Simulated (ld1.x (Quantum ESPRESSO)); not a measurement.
Pseudopotential generation for bismuth: PAW, LDA (PZ), fully relativistic.

* Element: Bi (Z = 83)
* Generator: ld1.x (Quantum ESPRESSO) 7.5
* Type: PAW
* Functional: LDA (PZ)
* Relativity: fully relativistic
* Frozen core: [Xe] 4f14
* Valence charge: 15
* Reference configuration: 5d10 6s2 6p1.5 (charge +1.5)
* Partial waves: 6s (bound): rcut 1.50, rcutus 1.95 bohr; 6s channel at 2.7 Ry: rcut 1.50, rcutus 1.95 bohr; 6p (bound): rcut 1.90, rcutus 2.10 bohr; 6p channel at 0.05 Ry: rcut 1.90, rcutus 2.10 bohr; 5d (bound): rcut 1.75, rcutus 1.85 bohr; 5d channel at -1 Ry: rcut 1.75, rcutus 1.85 bohr
* Local potential: all-electron potential smoothed inside 1.45 bohr (lloc = -1)
* Core correction: Bessel-smoothed model core inside 1.00 bohr
* Augmentation charge: PSQ, inside the norm-conserving radii

Open shells are filled in proportion to 2j + 1 (rel_dist='average').

All-electron outer shells of the reference configuration (LDA (PZ), scalar-relativistic, ld1.x):

```csv
shell,level (eV),outermost node (bohr),outermost maximum (bohr)
5p,-108.74,0.48,0.86
5d,-39.89,0.51,1.03
6s,-26.69,0.98,1.83
6p,-15.54,1.14,2.32
```

What the tests gave:

* Configuration tests: test run stopped at test 1 of 7 (negative rho)
* Density cutoff estimated by the generator: 167 Ry

The ghost test of this file was not conclusive.

Generation and tests took about 3.4 s on one core of a shared server CPU.
